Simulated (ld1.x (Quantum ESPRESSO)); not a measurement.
**Logarithmic derivatives: Hf (Z = 72), PAW**

ld1.x (Quantum ESPRESSO) 7.5 input, shortened:

```
&input
   title='Hf', zed=72., rel=1, dft='PBE', iswitch=3,
   config='[Xe] 4f14 5d2 6s0 6p0'
 /
 &inputp
   pseudotype=3, lpaw=.true., tm=.true., lloc=-2, rcloc=1.60,
   nlcc=.true., rcore=0.50,
   which_augfun='PSQ', rmatch_augfun_nc=.true.
 /
8
5S  1  0   2.00   0.00  1.45  1.65  0.0
6S  2  0   0.00   0.00  1.45  1.65  0.0
5P  2  1   6.00   0.00  2.20  2.70  0.0
6P  3  1   0.00   0.00  2.20  2.70  0.0
5D  3  2   2.00   0.00  1.90  2.05  0.0
5D  3  2   0.00   0.50  1.90  2.05  0.0
4F  4  3  14.00   0.00  0.55  0.65  0.0
4F  4  3   0.00  -2.00  0.55  0.65  0.0
 &test
   configts(1)='4f14 5s2 5p6 5d2 6s0 6p0'
 /
```

The phase is arctan(r·u′/u) with u = r·R(r), unwrapped; energies in Ry, scanned from -8 to 5 Ry. A pole is an energy at which the radial function vanishes at the test radius. The pseudo phase is shifted by a multiple of π to meet the all-electron one at the reference energy, and phase errors are pseudo minus all-electron; the curves can meet again beyond the range given. Levels narrower than the energy grid can be missing from the lists of poles. n/a: not evaluated, since a narrow level or a reset projector energy made the automatic matching unsafe.

```tsv
channel	radius (bohr)	reference energy (Ry)	poles, all-electron	poles, pseudo	unbroken range about the reference energy with phases within 0.05 rad	phase error 1 Ry above the reference energy (rad)
s	2.94	-1.29	-6.00, 0.48	-6.00, 0.46	below 2.7	-0.001
p	2.94	-0.88	-3.66, 1.86	-3.66, 1.57	below 2.2	-0.015
d	2.94	-1.23	-0.77, 4.29	-0.77, 4.45	below 3.3	+0.000
f	2.94	-2.35	2.17	2.17	n/a	n/a
```

Phases in the s channel:

```csv
E (Ry),all-electron,pseudo
-8.00,1.432,1.432
-7.52,1.426,1.426
-7.04,1.418,1.418
-6.56,1.408,1.408
-6.08,1.312,1.312
-5.60,-1.739,-1.739
-5.12,-1.755,-1.755
-4.64,-1.772,-1.772
-4.16,-1.794,-1.794
-3.68,-1.822,-1.822
-3.20,-1.864,-1.864
-2.72,-1.931,-1.931
-2.24,-2.064,-2.064
-1.76,-2.429,-2.430
-1.28,-3.605,-3.605
-0.80,-4.348,-4.348
-0.32,-4.567,-4.568
0.16,-4.668,-4.669
0.64,-4.732,-4.734
1.12,-4.782,-4.786
1.60,-4.831,-4.837
2.08,-4.888,-4.902
2.56,-4.970,-5.005
3.04,-5.123,-5.244
3.52,-5.542,-6.183
4.00,-6.730,-7.319
4.48,-7.389,-7.606
4.96,-7.594,-7.718
```

Timing: the run behind this needed 2.5 s (wall time) on one thread (processor not recorded).
